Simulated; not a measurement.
Computed with an electronic-structure code on PBE0-D4/def2-TZVP structures; ΔE is electronic, products minus reactants. CCSD(T)/CBS adds triple-zeta CCSD(T) − MP2 to the extrapolated MP2 energy (def2 sets, frozen cores). DFT in def2-TZVPP. B3LYP here is the variant with VWN-RPA as its local correlation; programs differ in this. For As outer-core shells are correlated without core-valence functions, which leaves a few kJ/mol of doubt a bond. Scalar relativity is left out up to krypton. Each species was taken in one conformer, which may not be the lowest.

Reaction (redistribution): `NC([SiH3])[AsH2]` + `CO[SiH2]Cl` → `CO[AsH2]` + `NC([SiH3])[SiH2]Cl`

```tsv
level	ΔE (kcal/mol)	difference from CCSD(T)/CBS
r2SCAN-D4	23.1	-1.9
B3LYP-D4	22.8	-2.2
ωB97M-V	23.0	-2.0
r2SCAN	23.3	-1.7
PBE0	22.9	-2.1
HF/def2-TZVPP	26.4	1.4
MP2/def2-TZVPP	25.7	0.7
CCSD/def2-TZVPP	25.1	0.1
HF/def2-QZVPP	26.4	1.4
CCSD/CBS(def2)	25.5	0.5
CCSD(T)/CBS	25.0	0
```

Largest T1 diagnostic among the species: 0.012.

From PBE to PBE0 (25 % exact exchange), in def2-TZVPP and without D4, ΔE moves by +1.8 kcal/mol. In def2-TZVPP, CCSD(T) changes the Hartree–Fock value by −1.9 kcal/mol (the triples alone add −0.5 kcal/mol) and MP2 changes it by −0.7 kcal/mol.

CCSD(T)/CBS has its own doubt, a few kJ/mol and more with outer-core shells, so smaller differences from it don't rank the levels.

Wall-clock times of runs on species here (8 to 13 atoms): PBE0-D4/def2-TZVPP single point (4 runs), 2.4 to 5.5 s each; CCSD(T)/def2-TZVPP single point (4 runs), 51 s to 15 min each. They ran on 2 to 4 threads of Arm Neoverse V1 (where recorded). Some hosts were shared, and the program was a development build.
